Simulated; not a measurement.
Values are calculated unless marked as measured or tabulated.
Removal energies from the bohrium ion Bh17+, [Hg] 5f(5/2: 6, 7/2: 2) 6p(1/2: 2, 3/2: 0), by Delta-SCF beside the eigenvalue of the level emptied. Level of theory: Dirac Kohn-Sham, BLYP, spin-unpolarised, spherical densities, finite nucleus; Fermi nuclear charge, rms radius of each element as measured or else 0.836 A^(1/3) + 0.57 fm (a radial shooting solver on a logarithmic mesh with Libxc functionals). Sub-shells are occupied by j as written (lower j first in brackets).

removed from,final configuration,Delta-SCF (eV),-eigenvalue (eV)
5f7/2,"[Hg] 5f(5/2: 6, 7/2: 1) 6p(1/2: 2, 3/2: 0)",373.87,359.19
6p1/2,"[Hg] 5f(5/2: 6, 7/2: 2) 6p(1/2: 1, 3/2: 0)",376.04,364.64
5f5/2,"[Hg] 5f(5/2: 5, 7/2: 2) 6p(1/2: 2, 3/2: 0)",379.40,364.55
6s1/2,"[Xe] 4f14 5d10 5f(5/2: 6, 7/2: 2) 6s1 6p(1/2: 2, 3/2: 0)",413.74,401.88

Timing: 5 timed runs behind this needed 0.14 s of wall time each, on one thread (processor not recorded).
